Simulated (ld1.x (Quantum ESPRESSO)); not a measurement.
## Building the RRKJ potential for lutetium (LDA (PZ), scalar-relativistic).

Lu (Z = 71), norm-conserving RRKJ (Kleinman–Bylander form), made with ld1.x (Quantum ESPRESSO) 7.5 (LDA (PZ), scalar-relativistic). Core [Kr] 4d10 5s2, reference 4f14 5p6 5d1 6s1 6p1. Waves: 6s (bound): rc 2.55 bohr; 5p (bound): rc 1.85 bohr; 5d (bound): rc 2.15 bohr; 4f (bound): rc 0.50 bohr. Local part: the f channel. Core correction: Bessel-smoothed model core inside 0.30 bohr. rho0 = 0.01.

Occupied shells without a wave of their own: 6p. They enter only through the test configuration that unscreens the potential, and ld1.x also counts them in the model core charge.

Does this generation succeed?

No. ld1.x (Quantum ESPRESSO) 7.5 stopped with "compute_chi: n is too large": the Bessel-function wave could not be built (negative determinant in compute_phi), and the routine for χ then failed on it.

Run time: the calculation behind this lasted 0.21 s of wall time on one thread (processor not recorded).
